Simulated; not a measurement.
Reactions of CH6BIn (`C[BH][InH2]`).

Isolated molecules relaxed with PBE0-D4/def2-TZVP; ΔE leaves out vibrations. CCSD(T)/CBS is the MP2 limit (def2-TZVPP, def2-QZVPP) plus CCSD(T) − MP2 in def2-TZVPP, frozen cores. This one scheme is used for every species, atoms too. No spin–orbit coupling; open shells (•) take unrestricted orbitals. Spin–orbit coupling would lower the free atoms: a little for B, C; strongly for In. def2 core potentials past Kr. For I, In, Se outer-core shells are correlated without core-valence functions, so the limit isn't a true one: a few kJ/mol of doubt a bond, and 10 to 20 or more in all where bonds break to atoms. Scalar relativity is left out up to krypton. One conformer a species, not always the lowest.

(1) Order these by ΔE at CCSD(T)/CBS, lowest first. (Best estimate.)
A. `C[BH][InH2]` + `CNC` → `CBN(C)C` + `[InH3]`
B. `C[BH][InH2]` + `C=N` → `C=[N][InH2]` + `BC`
C. `C[BH][InH2]` + H–F → `[F][InH2]` + `BC`
D. `C[BH][InH2]` + `C[SiH3]` → `CB[SiH2]C` + `[InH3]`
E. `C[BH][InH2]` + HI → `[InH2][I]` + `BC`
F. `C[BH][InH2]` → B• + C• + 6 H• + In•
G. `C[BH][InH2]` + H₂Se → `[SeH][InH2]` + `BC`
H. `C[BH][InH2]` + `O=CO` → `CBOC=O` + `[InH3]`

Largest T1 diagnostic: 0.016, for `[F][InH2]`.

## Answers

(1) E (-174.0 kJ/mol), A (-162.0 kJ/mol), G (-136.8 kJ/mol), H (-121.9 kJ/mol), C (-87.8 kJ/mol), B (-8.8 kJ/mol), D (+14.8 kJ/mol), F (+2708.3 kJ/mol).

Wall times of runs on species here (2 to 15 atoms): PBE0-D4/def2-TZVPP single point (17 runs), 0.15 to 5.5 s each on 2 to 4 threads; PBE0-D4/def2-TZVP vibrational analysis (16 runs), 1.2 s to 2.1 min each on 2 to 4 threads, plus one NVIDIA H100 GPU for one of the runs. They ran on various AMD EPYC, Arm Neoverse and Intel Xeon processors (where recorded). Some hosts and some GPUs were shared, and the program was a development build.
